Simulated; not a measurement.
**1,2-elimination**

Start structure (C2H7BS, singlet), relaxed at PBE0-D4/def2-TZVP:

```
11
angstrom
B -0.2359 -0.2472 -0.0513
C 1.3179 -0.1745 0.1372
S -1.1047 -1.8056 -0.2556
H -0.0514 -2.6400 -0.2353
C -1.1184 1.0493 -0.0513
H 1.8605 -1.0825 -0.1310
H 1.7473 0.6669 -0.4153
H 1.5245 0.0291 1.1959
H -2.1959 0.8770 -0.0351
H -0.8876 1.6321 -0.9517
H -0.8565 1.6952 0.7935
```

The step: C₂H₇BS ([CH3][B]([CH3])[SH]) → CH₃BS ([CH3][B][S]) + CH₄; bonds formed: C2–H4; bonds broken: B1–C2, S3–H4. Program: an electronic-structure code. Basis: def2-TZVPP and def2-QZVPP. Cores are frozen in the correlated methods. Extrapolation: Hartree–Fock as exp(−7.88 √X), correlation as X^−2.97. Energies below are by CCSD(T) at an estimated basis limit (MP2 extrapolated from triple and quadruple zeta, plus CCSD(T) − MP2 in triple zeta).

**Question.** What are the electronic barrier and the energy of the step, from the start structure to the end structure? (Judge from chemistry; the value comes from the calculation.)

**Answer.** Computed: Barrier 2.365 eV; step energy 0.332 eV (uphill); reverse barrier, their difference, 2.033 eV. Barrier and step energy count from the start structure, the reverse barrier from the end structure.

The saddle point: One imaginary mode of 1087i cm⁻¹.
```tsv
pair	start (Å)	saddle (Å)	end (Å)
C2–H4	2.84	1.33	1.09
B1–C2	1.57	1.81	3.77
S3–H4	1.34	1.75	3.40
```

Zero-point energy (harmonic, PBE0-D4): ZPE is 2.373 eV at the start and 2.291 eV at the saddle, so the barrier goes from 2.365 to 2.282 eV.

The T1 diagnostic stays at or below 0.016. The end structure is not quite a true minimum (one mode of 26i cm⁻¹).

Labels in which every atom is bracketed show which atoms are joined, not bond orders.

For scale, one of the runs: CCSD(T)/def2-TZVPP, 233 basis functions, launched by `dft run in.yaml --threads 4 --pin off --events-out ev --progress --plain --max-ram 9574MiB`. Hardware: 4 CPU threads of an Arm Neoverse V1, shared host. Wall time 75 s; peak host memory 4.1 GiB.
